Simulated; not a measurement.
Ligand exchange: BH3 + C2H3I → BH2I + C2H4

Gas-phase species: BH3 (borane) `B`, singlet; C2H3I (vinyl iodide) `C=CI`, singlet; BH2I `BI`, singlet; C2H4 (ethylene) `C=C`, singlet. The partners trade H for I: B–H and C–I bonds give way to B–I and C–H.

Shapes, held fixed at every level: PBE0-D4/def2-TZVP. Programs: an electronic-structure code. The zero-point and thermal change to 298 K, harmonic and unscaled (PBE0-D4/def2-TZVP), is +7.5 kJ/mol.

```tsv
level	kind	ΔH(298 K) (kJ/mol)	less CCSD(T)/def2-TZVPP	core time (sum over the molecules)
PBE-D4/def2-TZVPP	GGA	-116.3	-0.9	12 s
r2SCAN-D4/def2-TZVPP	meta-GGA	-117.8	-2.4	21 s
BHLYP-D4/def2-TZVPP	global hybrid	-113.7	+1.7	12 s
r2SCAN0-D4/def2-TZVPP	global hybrid	-119.9	-4.5	19 s
wB97X-V/def2-TZVPP	range-separated hybrid	-112.4	+3.0	29 s
B2PLYP/def2-TZVPP	double hybrid	-114.8	+0.6	20 s
MP2/def2-TZVPP	perturbation theory	-113.7	+1.7	–
CCSD(T)/def2-TZVPP	coupled cluster or CI	-115.4	0.0	–
```

The highest level, CCSD(T)/def2-TZVPP, gives ΔH(298 K) = -115.4 kJ/mol; the levels span -119.9 to -112.4. The column of differences is taken from that level and isn't an error. No measured value is set beside it here. For atoms past krypton def2 sets carry core potentials with scalar relativity. Outer-core shells of I are correlated, in sets that cover them unevenly. Core time is wall time times threads, on shared x86 and Arm servers, and rough.

Time and hardware: 32 timed runs behind this (inputs of 4 to 6 atoms) needed 0.4 to 34 s of wall time each (median 1.3 s), on 2 to 4 threads of AMD EPYC 7R13 or Arm Neoverse V1 (where recorded). Some hosts were shared with other jobs. The program was a development build.
